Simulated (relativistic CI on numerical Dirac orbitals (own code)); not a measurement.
## Forbidden transitions in Fr61+

These numbers are calculated, not measured: Dirac-Coulomb-Breit CI, separate exchange-only KLI orbitals for each configuration, model QED, unscaled Slater integrals (own radial code, finite nucleus).

Configuration list (outside the closed core [Ne]): 3s2.3p6.3d8, 3s2.3p5.3d9, 3s2.3p4.3d10, 3s.3p6.3d9, 3p6.3d10, 3s.3p5.3d10, 3s2.3p6.3d7.4s, 3s2.3p6.3d7.4p, 3s2.3p4.3d9.4s, 3s2.3p6.3d7.4d, 3s2.3p4.3d9.4p, 3s2.3p5.3d8.4s, 3s2.3p6.3d7.4f, 3s2.3p4.3d9.4d, 3s2.3p5.3d8.4p, 3s.3p5.3d9.4s, 3s2.3p6.3d6.4s2, 3s.3p5.3d9.4p, 3s2.3p5.3d8.4d, 3s2.3p6.3d6.4s.4p, 3s.3p6.3d8.4s, 3s.3p5.3d9.4d, 3s2.3p5.3d8.4f, 3p6.3d9.4s, 3s2.3p6.3d7.5s, 3s2.3p6.3d6.4p2, 3s2.3p6.3d6.4s.4d, 3s2.3p6.3d7.5p, 3s.3p6.3d8.4p, 3s2.3p5.3d7.4s2, 3p6.3d9.4p, 3s2.3p6.3d6.4p.4d, 3s2.3p6.3d7.5d, 3s2.3p6.3d7.5f, 3s2.3p5.3d7.4s.4p, 3p6.3d9.4d. Levels of other configurations are missing.

| λ vac (nm) | Lower | Upper | Type | A (s⁻¹) | E lower (eV) | E upper (eV) |
| --- | --- | --- | --- | --- | --- | --- |
| 0.46822 | 3s2.3p6.3d8 1D_2 [2] | 3s2.3p6.3d7.4s 1F_3 [59] | E2 | 1.95e+10 | 11.42 | 2659.42 |
| 0.46854 | 3s2.3p6.3d8 1S_0 [3] | 3s2.3p6.3d7.4s 3D_2 [62] | E2 | 1.67e+10 | 37.20 | 2683.39 |
| 0.46868 | 3s2.3p6.3d8 3F_4 [1] | 3s2.3p6.3d7.4s 3P_2 [53] | E2 | 2.00e+10 | 0.00 | 2645.37 |
| 0.46899 | 3s2.3p6.3d8 3F_4 [1] | 3s2.3p6.3d7.4s 3H_6 [52] | E2 | 2.04e+10 | 0.00 | 2643.66 |
| 0.46914 | 3s2.3p6.3d8 1D_2 [2] | 3s2.3p6.3d7.4s 3F_4 [57] | E2 | 1.49e+10 | 11.42 | 2654.20 |
| 0.47033 | 3s2.3p6.3d8 3F_4 [1] | 3s2.3p6.3d7.4s 3F_4 [47] | E2 | 7.78e+09 | 0.00 | 2636.13 |
| 0.47039 | 3s2.3p6.3d8 3F_3 [4] | 3s2.3p6.3d7.4s 5F_3 [75] | E2 | 1.68e+10 | 144.12 | 2779.87 |
| 0.47084 | 3s2.3p6.3d8 3F_4 [1] | 3s2.3p6.3d7.4s 5F_5 [45] | E2 | 1.54e+10 | 0.00 | 2633.27 |
| 0.47170 | 3s2.3p6.3d8 3F_4 [1] | 3s2.3p6.3d7.4s 3F_3 [43] | E2 | 7.66e+09 | 0.00 | 2628.45 |
| 0.47221 | 3s2.3p6.3d8 3F_4 [1] | 3s2.3p6.3d7.4s 5F_4 [42] | E2 | 7.51e+09 | 0.00 | 2625.60 |
| 0.49170 | 3s2.3p6.3d8 1G_4 [6] | 3s2.3p6.3d7.4s 3D_2 [62] | E2 | 1.88e+10 | 161.87 | 2683.39 |
| 0.49409 | 3s2.3p6.3d8 3F_4 [1] | 3s2.3p6.3d7.4s 1D_2 [37] | E2 | 1.30e+10 | 0.00 | 2509.34 |
| 0.49461 | 3s2.3p6.3d8 3F_4 [1] | 3s2.3p6.3d7.4s 3D_3 [36] | E2 | 1.91e+10 | 0.00 | 2506.70 |
| 0.49553 | 3s2.3p6.3d8 3F_3 [4] | 3s2.3p6.3d7.4s 1H_5 [55] | E2 | 8.87e+09 | 144.12 | 2646.15 |
| 0.49617 | 3s2.3p6.3d8 3P_2 [5] | 3s2.3p6.3d7.4s 3F_3 [58] | E2 | 1.63e+10 | 156.16 | 2654.99 |
| 0.49635 | 3s2.3p6.3d8 1D_2 [2] | 3s2.3p6.3d7.4s 1D_2 [37] | E2 | 1.91e+10 | 11.42 | 2509.34 |
| 0.49642 | 3s2.3p6.3d8 1G_4 [6] | 3s2.3p6.3d7.4s 1F_3 [59] | E2 | 1.85e+10 | 161.87 | 2659.42 |
| 0.49644 | 3s2.3p6.3d8 3F_4 [1] | 3s2.3p6.3d7.4s 3P_2 [34] | E2 | 1.53e+10 | 0.00 | 2497.44 |
| 0.49686 | 3s2.3p6.3d8 3F_3 [4] | 3s2.3p6.3d7.4s 5P_2 [49] | E2 | 1.56e+10 | 144.12 | 2639.46 |
| 0.49746 | 3s2.3p6.3d8 1G_4 [6] | 3s2.3p6.3d7.4s 3F_4 [57] | E2 | 1.19e+10 | 161.87 | 2654.20 |
| 0.49753 | 3s2.3p6.3d8 3F_3 [4] | 3s2.3p6.3d7.4s 3F_4 [47] | E2 | 2.15e+10 | 144.12 | 2636.13 |
| 0.49809 | 3s2.3p6.3d8 3P_2 [5] | 3s2.3p6.3d7.4s 3P_2 [53] | E2 | 2.54e+10 | 156.16 | 2645.37 |
| 0.49838 | 3s2.3p6.3d8 1D_2 [2] | 3s2.3p6.3d7.4s 1P_1 [35] | E2 | 4.38e+10 | 11.42 | 2499.18 |
| 0.49906 | 3s2.3p6.3d8 3F_4 [1] | 3s2.3p6.3d7.4s 3F_4 [33] | E2 | 4.24e+10 | 0.00 | 2484.34 |
| 0.49907 | 3s2.3p6.3d8 3F_3 [4] | 3s2.3p6.3d7.4s 3F_3 [43] | E2 | 2.62e+10 | 144.12 | 2628.45 |
| 0.49907 | 3s2.3p6.3d8 1G_4 [6] | 3s2.3p6.3d7.4s 1H_5 [55] | E2 | 3.60e+10 | 161.87 | 2646.15 |
| 0.49994 | 3s2.3p6.3d8 3P_2 [5] | 3s2.3p6.3d7.4s 3F_4 [47] | E2 | 1.21e+10 | 156.16 | 2636.13 |
| 0.49995 | 3s2.3p6.3d8 3F_4 [1] | 3s2.3p6.3d7.4s 5F_5 [32] | E2 | 1.13e+10 | 0.00 | 2479.92 |
| 0.50137 | 3s2.3p6.3d8 1D_2 [2] | 3s2.3p6.3d7.4s 3F_4 [33] | E2 | 1.50e+10 | 11.42 | 2484.34 |
| 0.50153 | 3s2.3p6.3d8 1S_0 [3] | 3s2.3p6.3d7.4s 1D_2 [37] | E2 | 1.68e+10 | 37.20 | 2509.34 |

Terms are leading LS components. Brackets give the number of a level in order of energy, since labels repeat. The list gives strong lines, with weight on those to low levels, among the lowest 400 of 7585 levels, so that lines to higher ones, which can be the strongest, are missing. Levels whose partners in the same complex of configurations lie outside the list can be far off, and so can their lines. Rates are taken at the computed energies, electric ones in the length gauge.

At this charge energies of transitions that change n are usually good to better than 1 %, and those within a shell (Δn = 0) to a few per cent.

LS names give the leading component of a level, which can be under half, so a name can repeat, a term be missing and a line seem to break the LS rules.

Run time: the run behind this took 16 s (wall time) on one thread (processor not recorded).
